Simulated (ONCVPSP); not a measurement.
# PBE ONCV dataset for Ac, fully relativistic all-electron reference.

actinium (Ac), optimised norm-conserving Vanderbilt (ONCV), made with ONCVPSP 4.0.1 (PBE, fully relativistic). Core [Rn], reference 6d1 7s1.5 (charge +0.5). Waves: 7s: rc 3.90 bohr, ncon 4, nbas 7, qcut 1.4 1/bohr, 2 projectors, debl 2.7 Ha; p scattering state at 0.27 Ha: rc 3.00 bohr, ncon 4, nbas 8, qcut 2.7 1/bohr, 2 projectors, debl 3.8 Ha; 6d: rc 4.00 bohr, ncon 5, nbas 10, qcut 4.1 1/bohr, 2 projectors, debl 1.3 Ha; f scattering state at 0.39 Ha: rc 3.65 bohr, ncon 4, nbas 7, qcut 3.3 1/bohr, 2 projectors, debl 3.7 Ha. Local part: polynomial inside 1.90 bohr (lpopt 5, dvloc0 4 Ha). Core correction: Teter function, fcfact 2, rcfact 1.6.

Open shells are filled in proportion to 2j + 1.

All-electron outer shells of the reference configuration (PBE, scalar-relativistic, ld1.x):

| shell | level (eV) | outermost node (bohr) | outermost maximum (bohr) |
| --- | --- | --- | --- |
| 7s | -6.24 | 1.90 | 3.67 |
| 6d | -4.75 | 1.17 | 2.62 |

Question: Does the generator finish with these settings?

Answer: No. ONCVPSP 4.0.1 stopped with "optimize: ERROR ps0norm > uunorm, code will stop": the continuity conditions at rc already need more norm inside rc than the all-electron wave has, so norm conservation cannot be met. It happened in the p channel.

Run time: the ONCVPSP run behind this lasted 1 s of wall time on one thread (processor not recorded).
